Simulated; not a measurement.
Reactions of C2H2F2Si, SMILES `C#C[SiH](F)F`.

Computed with an electronic-structure code on PBE0-D4/def2-TZVP structures; ΔE is electronic, products minus reactants. CCSD(T)/CBS adds triple-zeta CCSD(T) − MP2 to the extrapolated MP2 energy (def2 sets, frozen cores). This one scheme is used for every species. DFT in def2-TZVPP. B3LYP here is the variant with VWN-RPA as its local correlation; programs differ in this. No spin–orbit coupling; open shells (•) take unrestricted orbitals. For Ge outer-core shells are correlated without core-valence functions, which leaves a few kJ/mol of doubt a bond. Scalar relativity is left out up to krypton. One conformer a species, not always the lowest.

```tsv
reaction	CCSD(T)/CBS(def2) (kJ/mol)
`C#C[SiH](F)F` + `[SiH3]OB(Cl)Cl` → `F[SiH](F)O[SiH3]` + `C#CB(Cl)Cl`	-11
`C#C[SiH](F)F` + `[CH3][Al]([F])[C]#N` → `N#C[SiH](F)F` + `C#[C][Al]([CH3])[F]`	?
`C#C[SiH](F)F` + `OC[S][GeH3]` → `F[SiH](F)[S][GeH3]` + `C#CCO`	-50
`C#C[SiH](F)F` + `BC[SiH3]` → `BC([SiH3])C#C` + `F[SiH2]F`	?
`C#C[SiH](F)F` + `[CH3]`• → `C#C[Si](F)F`• + CH₄	-37
`C#C[SiH](F)F` + `CBCF` → `C#C[SiH](F)CF` + `CBF`	24
`C#C[SiH](F)F` + `C=C[SiH2][AlH2]` → `C=C[SiH](F)F` + `C#C[SiH2][AlH2]`	-8
`C#C[SiH](F)F` + `BN` → `BN[SiH](F)F` + acetylene	?
`C#C[SiH](F)F` + `C=C=N` → `C=C=N[SiH](F)F` + acetylene	-36
`C#C[SiH](F)F` + silanol → `C#C[SiH2]O` + `F[SiH2]F`	-2
```

(1) Fill in the missing values. (An estimate is asked.)

Largest T1 diagnostic: 0.017, for `C#C[Si](F)F`•.

Answers

(1) The calculation gave: `C#C[SiH](F)F` + `[CH3][Al]([F])[C]#N` → `N#C[SiH](F)F` + `C#[C][Al]([CH3])[F]`: +17.9 kJ/mol; `C#C[SiH](F)F` + `BC[SiH3]` → `BC([SiH3])C#C` + `F[SiH2]F`: +64.9 kJ/mol; `C#C[SiH](F)F` + `BN` → `BN[SiH](F)F` + acetylene: -24.3 kJ/mol.

Wall-clock times of runs on species here (4 to 12 atoms): PBE0-D4/def2-TZVPP single point (29 runs), 0.25 to 7 s each; PBE0-D4/def2-TZVP vibrational analysis (26 runs), 1.7 s to 5.1 min each. They ran on 2 to 4 threads of various AMD EPYC, Arm Neoverse and Intel Xeon processors (where recorded). Some hosts were shared, so the times are rough. The program was a development build.
